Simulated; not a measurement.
The dubnium ion Db3+, 102 electrons, occupied as [Rn] 5f14 7s1 7p1 (not the ground configuration). All-electron calculation, Dirac Kohn-Sham, PBE, spin-unpolarised, spherical densities, point nucleus; open shells are shared between the two j in proportion to 2j + 1. Program: a radial shooting solver on a logarithmic mesh with Libxc functionals.

Normalised radial functions P(r) = r R(r) (large component), r in bohr:

```
   r/bohr * 6p3/2, o 5f7/2 (the largest magnitude, 1.15, reaches the edge; | marks zero, & curves that meet)
  0.00066                             &
0.0009017                             &
 0.001242                             &
  0.00171                             &
 0.002336                             &
 0.003217                             &
 0.004431                             o*
 0.006053                             o*
 0.008336                             o *
  0.01148                             o  *
  0.01581                             o   *
   0.0216                             o   *
  0.02974                             o   *
  0.04096                             |o *
  0.05596                            *| o
  0.07706                        *    |    o
   0.1061                       *     |        o
    0.145                             *            o
   0.1996                             |      *       o
   0.2749                             |     *  o
   0.3756                        &    |
   0.5173         o       *           |
   0.7123  o                         *|
   0.9732      o                      |                *
     1.34              o              |                      *
    1.846                      o      |               *
    2.521                           o |      *
    3.472                             o*
    4.782                             &
    6.533                             &
    8.996                             &
```

6p3/2: eigenvalue -63.927 eV, 4 radial nodes at r = 0.0528, 0.147, 0.330, 0.723 bohr, <r> = 1.45 bohr, 90 % of the charge inside 2.08 bohr. 5f7/2: eigenvalue -54.512 eV, 1 radial node at r = 0.341 bohr, <r> = 0.906 bohr, 90 % of the charge inside 1.41 bohr.

Timing: the calculation behind this took 0.36 s of wall time on one thread (processor not recorded).
